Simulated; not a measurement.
Cm, 96 electrons, occupied as [Rn] 5f7 7s2 7f1 (not the ground configuration). Calculated with a radial shooting solver on a logarithmic mesh with Libxc functionals: Dirac Kohn-Sham, PBE, spin-unpolarised, spherical densities, point nucleus; open shells are shared between the two j in proportion to 2j + 1.

Spin-orbit splittings of the eigenvalues, e(l+1/2) - e(l-1/2), with zeta = 2 splitting/(2l+1) and mean radii in bohr:

shell,occ.,splitting (eV),zeta (eV),<r> j=l-1/2,<r> j=l+1/2
2p,6,4745,3163,0.04253,0.05334
3p,6,1106,737.1,0.1292,0.1486
3d,10,218.4,87.38,0.1278,0.1334
4p,6,294.4,196.3,0.2961,0.3337
4d,10,53.27,21.31,0.3287,0.3397
4f,14,14.38,4.110,0.3250,0.3303
5p,6,73.30,48.86,0.6352,0.7149
5d,10,10.93,4.374,0.7897,0.8173
5f,7,1.405,0.4014,1.203,1.241
6p,6,11.99,7.995,1.497,1.743
7f,1,0.0006279,0.0001794,28.01,27.96

The calculation behind this took 0.34 s of wall time on one thread (processor not recorded).
